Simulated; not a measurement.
Gas-phase electronic energies from the program, PBE0-D4/def2-TZVP geometries. CCSD(T)/CBS is the MP2 limit (def2-TZVPP, def2-QZVPP) plus CCSD(T) − MP2 in def2-TZVPP, frozen cores. This one scheme is used for every species, atoms too. DFT in def2-TZVPP. No spin–orbit coupling; open shells (•) take unrestricted orbitals. Spin–orbit coupling would lower the free atoms: a little for F.

Consider the homolysis of the B–F bond: `CB(C)F` → `C[B]C`• + F•.

| level | ΔE (kJ/mol) |
| --- | --- |
| PBE0 | 702.4 |
| MP2/CBS(def2) | 757.8 |

Problem. What does CCSD(T)/CBS give? (Estimate.)

Solution. The calculation gave: +727.7 kJ/mol. The listed levels differ from it by -25.3, 30.1 kJ/mol.

Largest T1 diagnostic among the species: 0.012.

In def2-TZVPP, CCSD(T) changes the Hartree–Fock value by +162.3 kJ/mol (the triples alone add +11.1 kJ/mol) and MP2 changes it by +192.4 kJ/mol; breaking electron pairs costs correlation energy, which Hartree–Fock lacks. At CCSD(T), def2-SVP lies −25.9 kJ/mol from the extrapolated value and def2-TZVPP −14.9 kJ/mol: correlation converges slowly with the basis, and small sets miss more of it in the bonded molecule than in its fragments. From r2SCAN to r2SCAN0 (25 % exact exchange), in def2-TZVPP and without D4, ΔE moves by −16.7 kJ/mol: exact exchange takes away binding that semilocal exchange gives to molecules.

CCSD(T)/CBS has its own doubt, a few kJ/mol and more with outer-core shells, so smaller differences from it don't rank the levels.

Wall-clock times of runs on species here (9 to 10 atoms): PBE0-D4/def2-TZVPP single point (2 runs), 1.4 to 3.9 s each on 2 to 4 threads; MP2/def2-QZVPP single point, 10 s on 4 threads; PBE0-D4/def2-TZVP relaxation (2 runs), 18 to 30 s each on 2 to 4 threads; PBE0-D4/def2-TZVP vibrational analysis (2 runs), 57 s to 2 min each on 2 to 4 threads. The processor was Arm Neoverse V2 (where recorded). Some hosts were shared, so the times are rough. The program was a development build.
